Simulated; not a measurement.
Results of a calculation; reference values are marked as such.
I49+, 4 electrons, occupied as [He] 2p2 (not the ground configuration).

Code: a radial shooting solver on a logarithmic mesh with Libxc functionals. Model: Dirac Kohn-Sham, LDA (Slater exchange, Perdew-Wang correlation), spin-unpolarised, spherical densities, point nucleus; open shells fill j = l - 1/2 first.

Energy parts (eV):
total: -96813.100
kinetic: 105212.942
electron-nucleus: -204783.908
Hartree: 3895.631
exchange-correlation: -1137.764

Orbitals (lengths in bohr, moments of r in powers of bohr):
orbital  occ.  eigenvalue (eV)      <r^2>  <1/r>  small-component weight
1s1/2       2        -37707.55  0.0009963  56.97                3.83e-02
2p1/2       2        -8938.867    0.01032  14.03                9.08e-03
2p3/2       0        -8592.495    0.01136  12.96                8.70e-03

The highest occupied level is 2p1/2 at -8938.9 eV. The density falls to 0.001 e/bohr^3 at r = 0.38 bohr. Summed over all electrons, <r^2> = 0.02264 bohr^2, which gives a Langevin (diamagnetic) susceptibility term of -0.0179 x 10^-6 cm^3/mol.

The calculation behind this took 0.02 s of wall time on one thread (processor not recorded).
